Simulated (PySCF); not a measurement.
# Radial density of Po(3+) (polonium, charge +3)

revPBE, [Xe] 4f14 5d10 6s2 6p1, 2P determinant. All numbers are calculated (PySCF 2.14, scalar relativity by spin-free X2C-1e, in aug-cc-pwCVTZ-DK3 with one added diffuse shell each of s, d, f type (12s10p9d6f1g, 138 functions)).

| r (bohr) | 4πr²ρ (e/bohr) | 4πr²(ρα − ρβ) |
| --- | --- | --- |
| 0.0147 | 110.1 | 0.0056 |
| 0.0247 | 110.1 | 0.0133 |
| 0.0416 | 156.7 | 0.0114 |
| 0.0699 | 134.1 | -0.0033 |
| 0.118 | 145.8 | 0.0239 |
| 0.198 | 101.9 | -0.0008 |
| 0.333 | 103.0 | 0.0430 |
| 0.560 | 44.31 | 0.0526 |
| 0.942 | 24.27 | 0.0122 |
| 1.58 | 7.026 | 0.3535 |
| 2.66 | 1.124 | 0.4463 |
| 4.48 | 0.03302 | 0.0255 |
| 7.54 | 5.478e-05 | 0.0001 |

Densities and radii are taken from the X2C orbitals without a picture-change correction, which distorts them close to the nucleus.

Spin-orbit coupling, absent here, splits the open shell strongly.

**Question.** Where is the radial spin density 4πr²(ρα − ρβ) most negative, and why is it negative at all?

**Answer.** Around r = 0.0699 bohr, down to -0.0033 e/bohr: exchange with the open shell polarises the paired shells in an unrestricted calculation.
